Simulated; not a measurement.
An input meant for Cu₄H₄S₄⁻, that is (CuSH)4 ring with one electron more (charge -1, doublet; scaled by 1.05).

```yaml
crystal:
  periodic: [false, false, false]
  atoms:
    - {symbol: Cu, position_ang: [-1.231428, -1.348736, -0.328730]}
    - {symbol: S, position_ang: [-1.197035, -2.034236, 1.888756]}
    - {symbol: Cu, position_ang: [-0.698923, 0.225155, 1.703209]}
    - {symbol: S, position_ang: [-0.264052, 2.504958, 1.669291]}
    - {symbol: Cu, position_ang: [1.233379, 1.347350, 0.325347]}
    - {symbol: S, position_ang: [2.841615, 0.308124, -0.986457]}
    - {symbol: Cu, position_ang: [0.700803, -0.226534, -1.706462]}
    - {symbol: S, position_ang: [-1.380075, -0.778848, -2.573886]}
    - {symbol: H, position_ang: [-2.593204, -1.889144, 2.147555]}
    - {symbol: H, position_ang: [0.543028, 2.551093, 2.845645]}
    - {symbol: H, position_ang: [3.065339, 1.395984, -1.882954]}
    - {symbol: H, position_ang: [-1.019426, -2.055156, -3.101313]}
basis:
  gaussian: {orbitals: STO-3G}
total_charge: -1
magnetization: {spin_polarized: true, initial_magnetization: 1}
hamiltonian: {xc: {name: HF}}
correlation: {method: mp2, frozen_orbitals: {Cu: 0}}
scf: {omitted_lower_state_checks: [starts]}
```

```sh
$ dft run in.yaml --threads 2 --pin off --events-out ev --progress --plain --max-ram 22528MiB --backend cpu
```

It prints (some lines left out):

```
Functional definition: HF
Error: "frozen_orbitals" has no count for S
```

Task: Something in this input is off. What?

Result: Frozen orbitals are typed for one element alone, and the program wants a count for each (the count typed has to fit that element's core, too). The input was rejected before any iteration.

Run time: the run behind this (12 atoms in its input) lasted 0.05 s of wall time on 2 threads of AMD EPYC 7R13. The host was shared, so the time is rough. The program was a development build.
